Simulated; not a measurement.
Q: Predict a relaxed structure of cis-TiF2(malonaldehydate)2 (C₆H₆F₂O₄Ti), charge 0, singlet, at PBE-D4/def2-SVP.

A: 
```xyz
19

Ti   -1.2413   -0.0589    0.8917
F    -2.6395    1.0047    0.9096
F    -1.6357   -1.2076    2.1612
O    -0.3832    1.1268   -0.6454
C     0.6045    1.9143   -0.6020
C     1.3247    2.2672    0.5649
C     0.9110    1.8227    1.8224
O    -0.0676    1.0240    2.0464
H     0.9142    2.3823   -1.5684
H     2.1698    2.9639    0.4898
H     1.4435    2.1892    2.7288
O    -1.8938   -1.1171   -0.6375
C    -1.3213   -1.8419   -1.5278
C     0.0276   -2.2029   -1.5364
C     0.8812   -1.8437   -0.4652
O     0.5595   -1.1186    0.5188
H    -1.9872   -2.2151   -2.3382
H     0.4105   -2.8413   -2.3433
H     1.9230   -2.2479   -0.4695
```
Point group C2 (tolerance 0.1 Å). The metal has 6 neighbours: F 1.76 Å, F 1.76 Å, O 2.12 Å, O 1.97 Å, O 1.97 Å, O 2.12 Å. This is one stationary point.

The PBE-D4/def2-SVP relaxation behind this (19 atoms in its input) needed 74 s of wall time on 4 threads of Arm Neoverse V1. Command: `dft run in.yaml --threads 4 --pin off --events-out ev --progress --plain --max-ram 6963MiB`. The host was shared, so the time is rough. The program was a development build.
